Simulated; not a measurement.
# Nudged elastic band run: CH5ClGa

The input (input.yaml):

```yaml
crystal:
  periodic: [false, false, false]
  atoms:
    - { symbol: Ga, position_ang: [0.087458, -8.6e-05, -0.120406] }
    - { symbol: H, position_ang: [-0.10937, -0.030167, 1.422538] }
    - { symbol: C, position_ang: [1.740398, 0.011538, -1.165807] }
    - { symbol: H, position_ang: [2.052688, -1.021313, -1.353489] }
    - { symbol: H, position_ang: [1.58524, 0.496416, -2.131781] }
    - { symbol: H, position_ang: [2.550149, 0.514514, -0.631802] }
    - { symbol: Cl, position_ang: [-1.765083, -0.001582, -1.247637] }
    - { symbol: H, position_ang: [-0.259881, 0.030581, 4.192587] }
magnetization:
  spin_polarized: true
  initial_magnetization: 1
basis:
  gaussian: { orbitals: def2-SVP }
hamiltonian:
  xc: { name: BHLYP }
neb:
  order_check: false
  images: 5
  f_tol: 0.05
  max_iterations: 60
  final_atoms:
    - { symbol: Ga, position_ang: [0.08546432, -0.01790112, -0.44194574] }
    - { symbol: H, position_ang: [-0.39970063, 0.02171177, 3.30946459] }
    - { symbol: C, position_ang: [1.83379583, 0.01026682, -1.42580629] }
    - { symbol: H, position_ang: [2.09865996, -1.02452714, -1.66349076] }
    - { symbol: H, position_ang: [1.69402093, 0.57305058, -2.3522558] }
    - { symbol: H, position_ang: [2.62298174, 0.45649858, -0.81907299] }
    - { symbol: Cl, position_ang: [-1.70460979, -0.05573901, -1.70389603] }
    - { symbol: H, position_ang: [-0.34901336, 0.03654051, 4.06120603] }
  initial_path:
    images:
      - { positions_ang: [[0.087458, -8.6e-05, -0.120406], [-0.10937, -0.030167, 1.422538], [1.740398, 0.011538, -1.165807], [2.052688, -1.021313, -1.353489], [1.58524, 0.496416, -2.131781], [2.550149, 0.514514, -0.631802], [-1.765083, -0.001582, -1.247637], [-0.259881, 0.030581, 4.192587]] }
      - { positions_ang: [[0.05841636, 0.00039049, -0.07964688], [-0.0712572, -0.01916908, 1.55564695], [1.73109989, 0.00690855, -1.10803463], [2.04842846, -1.03062272, -1.28988305], [1.58161641, 0.49930467, -2.07783904], [2.52823673, 0.52132114, -0.55556521], [-1.8241588, 0.00017756, -1.20282028], [-0.17078286, 0.02159038, 3.72234514]] }
      - { positions_ang: [[0.02937472, 0.00086699, -0.03888776], [-0.03314439, -0.00817117, 1.6887559], [1.72180178, 0.0022791, -1.05026226], [2.04416892, -1.03993244, -1.22627711], [1.57799282, 0.50219335, -2.02389708], [2.50632447, 0.52812829, -0.47932841], [-1.8832346, 0.00193713, -1.15800357], [-0.08168472, 0.01259976, 3.25210328]] }
      - { positions_ang: [[0.00033308, 0.00134348, 0.00187136], [0.00496841, 0.00282675, 1.82186485], [1.71250368, -0.00235035, -0.99248989], [2.03990938, -1.04924216, -1.16267116], [1.57436923, 0.50508202, -1.96995512], [2.4844122, 0.53493543, -0.40309162], [-1.9423104, 0.00369669, -1.11318685], [0.00741342, 0.00360913, 2.78186142]] }
      - { positions_ang: [[0.02871016, -0.00507139, -0.14606767], [-0.12992127, 0.00912175, 2.31773143], [1.75293439, 0.00185538, -1.13692869], [2.0594929, -1.04100382, -1.32961103], [1.61425313, 0.52773821, -2.09738868], [2.53060205, 0.50878982, -0.54175208], [-1.86307686, -0.01611521, -1.31008991], [-0.11139551, 0.01458626, 3.20830962]] }
      - { positions_ang: [[0.05708724, -0.01148626, -0.29400671], [-0.26481095, 0.01541676, 2.81359801], [1.79336511, 0.0060611, -1.28136749], [2.07907643, -1.03276548, -1.4965509], [1.65413703, 0.5503944, -2.22482224], [2.5767919, 0.4826442, -0.68041253], [-1.78384333, -0.03592711, -1.50699297], [-0.23020443, 0.02556339, 3.63475782]] }
      - { positions_ang: [[0.08546432, -0.01790112, -0.44194574], [-0.39970063, 0.02171177, 3.30946459], [1.83379583, 0.01026682, -1.42580629], [2.09865996, -1.02452714, -1.66349076], [1.69402093, 0.57305058, -2.3522558], [2.62298174, 0.45649858, -0.81907299], [-1.70460979, -0.05573901, -1.70389603], [-0.34901336, 0.03654051, 4.06120603]] }
```

Run as:

```bash
$ dft run input.yaml --threads 4 --pin off --max-ram 5120MiB --backend cpu --events-out ev --progress --plain --runs-dir out
```

Output, in part (warnings, iteration lines, the closing report on the highest movable image, with atoms numbered from 0):

```
NEB end point (image 0): max|allowed force component| = 2.029e-2 eV/Å (the criterion of neb.relax_end_points is 1.000e-2)
NEB end point (image 6): max|allowed force component| = 1.452e-2 eV/Å (the criterion of neb.relax_end_points is 1.000e-2)
NEB iter   1: max|band force component| = 3.132e0 eV/Å  barrier→ = 0.1873 eV  barrier← = 1.2605 eV  Δτ_max = 0.2000 Å  (208 SCF iters)
NEB iter   2: max|band force component| = 2.040e0 eV/Å  barrier→ = 0.0442 eV  barrier← = 1.1174 eV  Δτ_max = 0.1986 Å  (169 SCF iters)
NEB iter   3: max|band force component| = 6.611e-1 eV/Å  barrier→ = 0.0344 eV  barrier← = 1.1075 eV  Δτ_max = 0.0913 Å  (168 SCF iters)
NEB iter   4: max|band force component| = 1.846e-1 eV/Å  barrier→ = 0.0274 eV  barrier← = 1.1006 eV  CI = image 2  Δτ_max = 0.0946 Å  (157 SCF iters)
NEB iter   5: max|band force component| = 1.167e-1 eV/Å  barrier→ = 0.0389 eV  barrier← = 1.1121 eV  CI = image 2  Δτ_max = 0.0506 Å  (166 SCF iters)
NEB iter   6: max|band force component| = 6.076e-2 eV/Å  barrier→ = 0.0374 eV  barrier← = 1.1105 eV  CI = image 2  Δτ_max = 0.0682 Å  (163 SCF iters)
NEB iter   7: max|band force component| = 4.312e-2 eV/Å  barrier→ = 0.0366 eV  barrier← = 1.1097 eV  CI = image 2  Δτ_max = 0.0000 Å  (313 SCF iters)
Total energy: -66005.08474605 eV, -2425.6421245641 hartree
Atom 0 at     0.090149     0.008627     0.036341 Å, force     0.016640     0.004133     0.038094 eV/Å
Atom 1 at    -0.063480    -0.011798     1.620392 Å, force     0.006659    -0.000409    -0.029334 eV/Å
Atom 2 at     1.720070     0.011025    -1.048637 Å, force     0.002418    -0.001583     0.007627 eV/Å
Atom 3 at     2.047008    -1.021631    -1.206819 Å, force    -0.003409    -0.011998    -0.000581 eV/Å
Atom 4 at     1.531579     0.461333    -2.024814 Å, force    -0.003528     0.006152    -0.013748 eV/Å
Atom 5 at     2.530938     0.546214    -0.549358 Å, force     0.002739     0.006650     0.006849 eV/Å
Atom 6 at    -1.795080     0.018304    -1.027762 Å, force    -0.018657    -0.002005    -0.008437 eV/Å
Atom 7 at    -0.179585    -0.012173     3.164861 Å, force    -0.002861    -0.000940    -0.000469 eV/Å
Dipole moment:     0.509039    -0.005845     0.010726 e Å
```

The run converged. A vibrational analysis at the climbing image gives 2 clearly imaginary modes (439i, 54i cm⁻¹): a point of higher order. A lower path may pass nearby, or the ends, which weren't checked, may share the extra mode.

Final band (atoms are numbered from 1 in the order of the input):

| image | path coordinate (Å) | energy (kcal/mol) | Ga1–H2 (Å) | H2–H8 (Å) |
| --- | --- | --- | --- | --- |
| 0 | 0.00 | 0.0 | 1.56 | 2.77 |
| 1 | 0.56 | 0.2 | 1.56 | 2.18 |
| 2 | 1.12 | 0.8 | 1.59 | 1.55 |
| 3 | 1.77 | -19.6 | 2.29 | 0.78 |
| 4 | 2.42 | -23.6 | 2.82 | 0.76 |
| 5 | 3.06 | -24.6 | 3.35 | 0.75 |
| 6 | 3.71 | -24.7 | 3.78 | 0.75 |

Run time: 71 s on 4 threads of Arm Neoverse V1, on a shared host, peak memory 0.27 GiB.
